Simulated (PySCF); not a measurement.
OW, triplet, geometry from GFN2-xTB (such geometries of metal compounds can be far from the true shape) (core potentials on W).

Input for PySCF:
```python
from pyscf import gto, scf, dft

mol = gto.M(
    atom='''
W    -0.000000   -0.000000   -0.165864
O     0.000000    0.000000    1.534240
''',
    basis='def2-tzvp',
    ecp={'W': 'def2-tzvp'},
    charge=0,
    spin=2,
    verbose=4,
)

mf = dft.UKS(mol)
mf.xc = 'pbe0'
mf.kernel()
mf.analyze()
```

Task: Predict the nuclear repulsion energy from PBE0/def2-TZVP in PySCF.

Result: 34.8613 Eh

Task: What is the computed <S^2> (PBE0/def2-TZVP)?

Result: 2.096

Task: Give the total energy at the level PBE0/def2-TZVP.

Result: -142.1852 Eh

These values belong to the state on which the SCF converged, which isn't shown to be the lowest.
